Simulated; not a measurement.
Mg, configuration [Ne] 3s2 (the NIST ground configuration).

Method: Dirac Kohn-Sham, RPBE, spin-unpolarised, spherical densities, finite nucleus; Fermi nuclear charge, rms radius 3.057 fm; computed with a radial shooting solver on a logarithmic mesh with Libxc functionals.

Energy parts (eV):
total: -5452.882
kinetic: 5460.814
electron-nucleus: -13076.160
Hartree: 2610.176
exchange-correlation: -447.712

Orbitals (lengths in bohr, moments of r in powers of bohr; <r^-3> diverges for s and p1/2; r(max) is where P^2 peaks):
| orbital | occ. | eigenvalue (eV) | <r^-3> | r(max) | <r^4> | <1/r> |
|---|---|---|---|---|---|---|
| 1s1/2 | 2 | -1260.126 | - | 0.08503 | 0.001372 | 11.64 |
| 2s1/2 | 2 | -80.0117 | - | 0.5467 | 0.6528 | 2.103 |
| 2p1/2 | 2 | -46.7941 | - | 0.4785 | 0.8808 | 1.961 |
| 2p3/2 | 4 | -46.5063 | 25.38 | 0.4800 | 0.8920 | 1.953 |
| 3s1/2 | 2 | -4.6839 | - | 2.584 | 250.1 | 0.4174 |
| 3p1/2 | 0 | -1.3641 | - | 3.453 | 1354 | 0.2835 |
| 3p3/2 | 0 | -1.3578 | 0.5664 | 3.460 | 1364 | 0.2828 |

The highest occupied level is 3s1/2 at -4.684 eV. Summed over all electrons, <r^2> = 28.52 bohr^2, which gives a Langevin (diamagnetic) susceptibility term of -22.6 x 10^-6 cm^3/mol. The density falls to 0.001 e/bohr^3 at r = 4.52 bohr. The electron density at the nucleus is 1162 e/bohr^3.

Timing: the calculation behind this took 0.06 s of wall time on one thread (processor not recorded).
